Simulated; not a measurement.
Ideal-gas functions of `[CH3][SnH][NH2]` radical at 400 K and 1 bar, from a frequency run at PBE0-D4/def2-TZVP.

Molar mass 150.78 g/mol, point group C1 (symmetry number 1), electronic degeneracy 2, moments of inertia 50.589, 97.162, 138.798 u Å². Harmonic wavenumbers (cm⁻¹, unscaled): 75, 139, 218, 454, 486, 508, 542, 609, 726, 763, 811, 1192, 1441, 1450, 1566, 1807, 3062, 3162, 3170, 3542, 3640.

Use S(trans) = R[1.5 ln M + 2.5 ln T − 1.1517]; rotational temperatures θ = 24.2544 K / I; S(rot) = R[ln(√π/σ · √(T³/θAθBθC)) + 1.5]; for each mode x = 1.438777 ν̃/T, S = R[x/(eˣ − 1) − ln(1 − e⁻ˣ)] and H = RT x/(eˣ − 1); 1 cm⁻¹ = 0.0119627 kJ/mol; R = 8.31446 J/(mol·K).

**Question.** By hand: the entropy, in J/(mol·K).

**Answer.** Translation 177.5. Rotation: θ = 0.4794, 0.2496, 0.1747 K, giving 108.0. Vibration, mode by mode: 19.23, 14.16, 10.55, 5.10, 4.65, 4.37, 3.97, 3.28, 2.35, 2.12, 1.85, 0.61, 0.29, 0.28, 0.20, 0.09, 0.00, 0.00, 0.00, 0.00, 0.00, in all 73.1. Electronic 5.8. Sum 364.4 J/(mol·K).

**Question.** By hand: H − E and G − E in kJ/mol, counted from the electronic energy.

**Answer.** Zero-point energy ½ × 29363 × 0.0119627 = 175.6; thermal vibration 15.7; translation, rotation and pV give 4 RT = 13.3. H − E = 204.6 kJ/mol, and G − E = 204.6 − 400 × 364.4/1000 = 58.8 kJ/mol.

Vibration gives 20 % of the entropy, 33.4 J/(mol·K) of it from the modes under 150 cm⁻¹: soft modes count most, and the harmonic formula is weakest for them. The sum counts one conformer and one mirror image; others add a mixing term.

Wall times of runs on this molecule (9 atoms): PBE0-D4/def2-TZVP relaxation, 35 s; PBE0-D4/def2-TZVP vibrational analysis, 71 s. They ran on 4 threads of Arm Neoverse V2. The hosts were shared, and the program was a development build.
